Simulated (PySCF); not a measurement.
Correlation energy of Ge²⁵⁺ (germanium, charge +25)

[He] 2s2 2p3, high-spin 4S determinant. Calculation: PySCF 2.14, in an uncontracted even-tempered set (15 s from 7 bohr⁻², ratio 2.5; 9 p from 9.1 bohr⁻², ratio 2.5; 5 d from 38 bohr⁻², ratio 2.7; 4 f from 56 bohr⁻², ratio 2.7); no relativity, point nucleus. Frozen: nothing; 7 electrons correlated; the 10 highest virtual orbitals of each spin left out.

```json
{"level": "CCSD", "correlation energy (mhartree)": "-205.63"}
{"level": "(T)", "correlation energy (mhartree)": "-0.10"}
{"level": "CCSD(T)", "correlation energy (mhartree)": "-205.73"}
```

Diagnostics: T1 = 0.00014, D1 = 0.0004, largest double amplitude 0.009.

Problem. Is a single reference adequate?

Solution. Yes, within this model without spin-orbit coupling: T1 lies below 0.03 and no double amplitude reaches 0.07.

At this charge a non-relativistic calculation is a model, useful for the Z dependence of the correlation energy.

Spin-orbit coupling is strong in this species, so the high-spin LS determinant is a model state.
